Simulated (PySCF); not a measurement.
Ionisation energy of Sg⁶⁵⁺ by level of theory

Sg⁶⁵⁺ [Kr] 4d5 (6S) → Sg⁶⁶⁺ [Kr] 4d4 (5D), as a difference of total energies. All numbers are calculated (PySCF 2.14, scalar relativity by spin-free X2C-1e, in an even-tempered Gaussian basis (17 s from 11 bohr⁻², ratio 2.5; 14 p from 14 bohr⁻², ratio 2.5; 8 d from 14 bohr⁻², ratio 2.5; 4 f from 61 bohr⁻², ratio 2.7; 3 g from 92 bohr⁻², ratio 2.7)). Correlated levels: outer shells: [Ar] 3d10 frozen; virtual orbitals above 40 to 60 times the deepest correlated orbital energy dropped. The calculations carry no spin-orbit coupling.

```csv
method,ionisation energy (eV)
UHF,4603.7
MP2 (outer shells),4603.5
SCS-MP2 (outer shells),4603.3
CCSD (outer shells),4603.5
CCSD(T) (outer shells),4603.5
```

Spin-orbit coupling is strong in these open shells (close to jj coupling). The scalar numbers leave it out and a first-order estimate fails, so it can dominate the gap to the real levels.

Breit and QED terms and the two-electron picture change are absent.

For comparison: 4540 ± 30 eV (theoretical estimate listed by NIST; NIST Atomic Spectra Database, ionization energies).
